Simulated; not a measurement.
Cm9+, 87 electrons, occupied as [Hg] 5f5 6p2 (the NIST ground configuration). Calculated with a radial shooting solver on a logarithmic mesh with Libxc functionals: scalar-relativistic Kohn-Sham, SCAN, spin-polarised, spherical densities, finite nucleus; open shells are filled with parallel spins first (spin-orbit coupling, left out, can overturn this in heavy ions); meta-GGA in the generalised Kohn-Sham scheme; Fermi nuclear charge, rms radius 5.8153 fm.

Unscreened Slater integrals over Kohn-Sham orbitals (hartree). They are taken over the spin-up orbitals.

integral      value
F0(5f,5f)   0.87009
F2(5f,5f)   0.44813
F4(5f,5f)   0.29799
F6(5f,5f)   0.22074
F0(5f,6p)   0.69596
F2(5f,6p)   0.31506
G2(5f,6p)   0.18406
G4(5f,6p)   0.14343
F0(5f,6s)   0.76895
G3(5f,6s)   0.23178
F0(5f,5d)   0.97384
F2(5f,5d)   0.48432
F4(5f,5d)   0.31865
G1(5f,5d)   0.58755
G3(5f,5d)   0.36680
G5(5f,5d)   0.26325
F0(6p,6p)   0.61740
F2(6p,6p)   0.34418
F0(6p,6s)   0.65715
G1(6p,6s)   0.42208
F0(6p,5d)   0.73717
F2(6p,5d)   0.26704
G1(6p,5d)  0.078479
G3(6p,5d)  0.077168
F0(6s,6s)   0.71158
F0(6s,5d)   0.82780
G2(6s,5d)   0.14455
F0(5d,5d)    1.1327
F2(5d,5d)   0.60200
F4(5d,5d)   0.41175

Derived for the open shells (J is the average intra-shell exchange parameter used in DFT+U). 5f: F4/F2 = 0.665, F6/F2 = 0.493, J = (286 F2 + 195 F4 + 250 F6)/6435 = 0.03752 hartree. 6p: J = F2/5 = 0.06884 hartree.

The calculation behind this needed 0.31 s of wall time on one thread (processor not recorded).
